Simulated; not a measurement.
The numbers below are computed, except where a source is named.
Isoelectronic series with 56 electrons, all held in the configuration [Xe] 6s2, which need not be the ground one along the series. Code: a radial shooting solver on a logarithmic mesh with Libxc functionals. Model: scalar-relativistic Kohn-Sham, SCAN, spin-unpolarised, spherical densities, finite nucleus; meta-GGA in the generalised Kohn-Sham scheme; Fermi nuclear charge, rms radius of each element as measured or else 0.836 A^(1/3) + 0.57 fm. Total energies (hartree) and orbital eigenvalues (eV):

ion,E (hartree),6s,5p,5s,4d
Ba,-8136.7526,-3.2833,-19.4273,-34.8573,-91.3783
Cm40+,-30098.2483,-1017.559,-1504.385,-1682.462,-2482.022
Rf48+,-36746.9840,-1410.760,-2042.132,-2303.341,-3304.295
Cn56+,-44405.4111,-1880.586,-2664.708,-3047.817,-4241.813

Run times: 4 timed runs behind this took 0.11 to 0.28 s of wall time each, on one thread (processor not recorded).
